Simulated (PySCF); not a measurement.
Isomers of C5H15NSi, from PBE0-D3(BJ)/def2-SVP geometry optimisation, gas phase (PySCF 2.14.0). One conformer each, no zero-point energy, no frequencies.

Problem. Which is lower in electronic energy at this level?
A. SiHMe2(NMeEt), `[H][Si](C)(C)N(C)CC`: A = 2923, B = 1403, C = 1154 MHz, dipole 0.70 D
B. `[CH3:1][C:2]([CH3:3])([CH3:4])[SiH2:5][CH2:6][NH2:7]` with C2–Si5–C6–N7 -55°, Si5–C6–N7–H 179° and -63°: A = 3008, B = 1397, C = 1268 MHz, dipole 1.38 D

Solution. A. That is `[H][Si](C)(C)N(C)CC` (SiHMe2(NMeEt)), 20.4 kcal/mol below the other.

```csv
SMILES,mapped SMILES,E (Eh),relative (kcal/mol),relative (kJ/mol),dipole (D)
[H][Si](C)(C)N(C)CC,–,-543.14907,0.0,0.0,0.70
CC(C)(C)[SiH2]CN,[CH3:1][C:2]([CH3:3])([CH3:4])[SiH2:5][CH2:6][NH2:7],-543.11656,20.4,85.4,1.38
```

Timing: of two timed runs behind this (PBE0-D3(BJ)/def2-SVP geometry optimisation), the shorter took 93 s of wall time and the longer 2.6 min, on 1 to 2 threads of Arm Neoverse N1 or Intel Xeon Platinum 8488C. Shared hosts.
